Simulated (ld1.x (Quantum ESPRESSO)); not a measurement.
# Mo (Z = 42): excitation energies, all-electron against RRKJ

- Element: molybdenum
- Generator: ld1.x (Quantum ESPRESSO) 7.5
- Type: norm-conserving RRKJ (Kleinman–Bylander form)
- Functional: LDA (PZ)
- Relativity: scalar-relativistic
- Frozen core: [Ar] 3d10
- Valence charge: 14
- Reference configuration: 4s2 4p6 4d5 5s1 5p0
- Partial waves: 4p (bound): rc 1.80 bohr; 4d (bound): rc 2.45 bohr; 4s (bound): rc 1.45 bohr
- Local potential: the s channel
- Core correction: Bessel-smoothed model core inside 1.30 bohr
- rho0: 0.001

Occupied shells without a wave of their own: 5s. They enter only through the test configuration that unscreens the potential, and ld1.x also counts them in the model core charge.

Energies are relative to the spin-unpolarised reference configuration 4s2 4p6 4d5 5s1 5p0; without spin polarisation the order of configurations can differ from experiment. Spin-polarised rows fill each open shell by Hund’s rule, majority spin first.

ld1.x takes every shell without a wave as core, so the model core holds the 5s electrons as well and exchange and correlation see them twice. This cancels in the reference configuration, but the file is broken for other ones, and its errors say nothing about a proper core correction.

```csv
valence configuration,charge,ΔE all-electron (eV),error AE − PS (meV)
4s2 4p6 4d5 5s0 5p0,+1,7.186,-455
4s2 4p6 4d4 5s0 5p0,+2,22.889,-810
4s2 4p6 4d3 5s0 5p0,+3,49.850,-1171
4s2 4p6 4d4 5s1 5p0,+1,8.262,-40
4s2 4p6 4d5 5s0 5p1,0,3.245,-225
4s2 4p6 4d5 5s0.5 5p0,+0.5,2.864,-176
4s2 4p6 4d6 5s0 5p0,0,0.822,-226
4s2 4p6 4d5 5s1 5p0 (spin-polarised),0,-3.924,+0.8
4s2 4p6 4d5 5s0 5p0 (spin-polarised),+1,3.795,-370
```

Levels in the configuration 4s2 4p6 4d5 5s0.5 5p0:

| level | all-electron (eV) | pseudo (eV) |
| --- | --- | --- |
| 4s | -67.689 | -67.872 |
| 4p | -41.870 | -42.041 |
| 4d | -7.163 | -7.308 |
| 5s | -7.161 | -7.605 |

The run behind this took 1.6 s of wall time on one thread (processor not recorded).
